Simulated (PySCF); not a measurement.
One of the candidates below gave these computed data.

All candidates are C7H16O.

- 13C NMR: chemical shifts (computed TMS as zero) by class: 74.8 (1 C), 67.3 (1 C), 29.8 (3 C), 27.2 (2 C) ppm [GIAO PBE0/pcSseg-1]
- Dipole: 1.24 D [PBE0/pcSseg-1]
- NMR, other nuclei: isotropic shieldings of nuclei other than C and H, by class: 232 (1 O) ppm [GIAO PBE0/pcSseg-1]
- 1H NMR: chemical shifts (computed TMS as zero) by class: 3.67 (1 H), 1.18 (9 H), 1.13 (6 H) ppm [GIAO PBE0/pcSseg-1]
- Rotational structure: rotational constants A, B, C: 2.955, 1.352, 1.199 GHz [GFN2-xTB]

Gas-phase values; electronic properties from PySCF, density fitting. Levels stand in brackets. Isolated species at its GFN2-xTB geometry (one conformer only). NMR values are class means; diastereotopic atoms form classes of their own.

Question: Which candidate is it?
A. `CC(C)OC(C)(C)C`
B. `CCOC(C)(C)CC`
C. `CCCCCOCC`

Answer: A. It is `CC(C)OC(C)(C)C`. Numbering: `[CH3:1][CH:2]([CH3:3])[O:4][C:5]([CH3:6])([CH3:7])[CH3:8]`. Its formula, C7H16O, gives 0 degrees of unsaturation, so no ring and no π bond. 7 carbons fall into 4 classes; from least to most shielded: sp3 carbon bound to oxygen [C5] (74.8 ppm), sp3 carbon bound to oxygen [C2] (67.3 ppm), methyl carbon [C6/C7/C8] (29.8 ppm, 3 C, up to 6.8 ppm apart in this geometry), methyl carbon [C1/C3] (27.2 ppm, 2 C). Hydrogen classes from least to most shielded: 1 H on an sp3 carbon bound to oxygen, C2 (3.67 ppm), 9 H on 3 methyl carbons, C6/C7/C8 (1.18 ppm, a mean of values up to 0.7 ppm apart in this geometry), 6 H on 2 methyl carbons, C1/C3 (1.13 ppm). The other shieldings belong to: 232 ppm, ether oxygen [O4]. The optimised geometry has point group Cs and is an asymmetric top.

The others, at the same levels:
- `CCCCCOCC` fails: it has 7 carbon classes against 4; its computed 13C shifts are 72.9 (1 C), 70.4 (1 C), 36.6 (1 C), 35.0 (1 C), 28.6 (1 C), 17.3 (1 C), 16.0 (1 C) ppm, 1H shifts are 3.86 (2 H), 3.48 (2 H), 1.51 (2 H), 1.38 (2 H), 1.27 (2 H), 1.18 (3 H), 1.06 (3 H) ppm and rotational constant A is 4.722 GHz (against 2.955 GHz).
- `CCOC(C)(C)CC` fails: it has 6 carbon classes against 4; its computed 13C shifts are 75.9 (1 C), 59.7 (1 C), 32.5 (1 C), 29.4 (2 C), 18.5 (1 C), 9.1 (1 C) ppm, 1H shifts are 3.44 (2 H), 1.49 (2 H), 1.26 (3 H), 1.18 (6 H), 0.98 (3 H) ppm and rotational constant A is 2.433 GHz (against 2.955 GHz).

Each candidate is one conformer, not necessarily the lowest. Dipoles, sizes and rotational constants follow the conformer. The torsions of the flexible species, by atom-mapped SMILES:
- `[CH3:1][CH:2]([CH3:3])[O:4][C:5]([CH3:6])([CH3:7])[CH3:8]`: C1–C2–O4–C5 120°, C2–O4–C5–C6 -62°
- `[CH3:1][CH2:2][O:3][C:4]([CH3:5])([CH3:6])[CH2:7][CH3:8]`: C1–C2–O3–C4 -175°, C2–O3–C4–C5 -174°, O3–C4–C7–C8 52°

The conformers of `CCCCCOCC` aren't listed.

Run times: 3 timed runs behind this (PBE0/pcSseg-1 NMR shielding; inputs of 24 atoms) took 35 to 54 s of wall time each, on one thread of Intel Xeon Platinum 8488C (where recorded). Some hosts were shared with other jobs.
